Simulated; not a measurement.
The numbers below are computed, except where a source is named.
Bh, configuration [Rn] 5f14 6d3 7s2 7d2 (not the ground configuration). Level of theory: scalar-relativistic Kohn-Sham, PBE, spin-polarised, spherical densities, point nucleus; open shells are filled with parallel spins first (spin-orbit coupling, left out, can overturn this in heavy ions) (a radial shooting solver on a logarithmic mesh with Libxc functionals).

X-ray form factor f0, the Fourier transform of the density (f0(0) = 107):

sin(theta)/lambda (1/angstrom)  f0 (electrons)
0.05                                   104.491
0.1                                    100.647
0.15                                    96.426
0.2                                     91.635
0.25                                    86.733
0.3                                     81.977
0.4                                     73.213
0.5                                     65.603
0.6                                     59.169
0.8                                     49.284
1                                       42.218
1.25                                    35.772
1.5                                     30.782
2                                       22.927

The run behind this took 0.48 s on one thread (processor not recorded).
